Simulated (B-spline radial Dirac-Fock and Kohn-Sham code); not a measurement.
**X-ray scattering factor of Hs³⁸⁺**

System: hassium as Hs³⁸⁺, configuration [Xe] 4f14 5d2 (predicted ground configuration).

Model: Dirac-Fock densities. Program: a radial finite-basis atomic code. f₀ is the Fourier transform of the spherical electron density, S the Waller-Hartree incoherent function, and s = sin θ/λ. The electron scattering factor follows from the Mott-Bethe formula f_e = 0.023934 Å⁻¹·(Z − f₀)/s².

| s (Å⁻¹) | f₀ | S | f_e (Å) |
| --- | --- | --- | --- |
| 0 | 70.000 | 0.000 | – |
| 0.05 | 69.893 | 0.090 | 364.818 |
| 0.06 | 69.846 | 0.129 | 253.657 |
| 0.08 | 69.728 | 0.228 | 143.127 |
| 0.1 | 69.575 | 0.355 | 91.966 |
| 0.12 | 69.390 | 0.509 | 64.173 |
| 0.15 | 69.051 | 0.788 | 41.431 |
| 0.19 | 68.489 | 1.244 | 26.196 |
| 0.24 | 67.618 | 1.938 | 16.779 |
| 0.3 | 66.345 | 2.925 | 11.077 |
| 0.37 | 64.584 | 4.241 | 7.590 |
| 0.46 | 61.960 | 6.104 | 5.208 |
| 0.58 | 58.026 | 8.729 | 3.555 |
| 0.72 | 53.141 | 11.813 | 2.533 |
| 0.9 | 46.941 | 15.657 | 1.804 |
| 1.13 | 39.851 | 20.244 | 1.277 |
| 1.41 | 32.888 | 25.105 | 0.904 |
| 1.75 | 26.539 | 29.899 | 0.637 |
| 2.19 | 20.724 | 35.060 | 0.436 |
| 2.73 | 16.259 | 40.600 | 0.295 |
| 3.41 | 13.228 | 46.514 | 0.195 |
| 4.25 | 10.786 | 51.847 | 0.129 |
| 5.3 | 8.176 | 56.147 | 0.085 |

f₀ starts at the number of electrons, 70, and has fallen to half at s ≈ 1.33 Å⁻¹. The sum of ⟨r²⟩ over the electrons is 5.798 bohr². For an ion f_e diverges as s goes to zero, because of the net charge.

Values without a named source are computed, but for edge energies of neutral atoms, which are taken from tables.
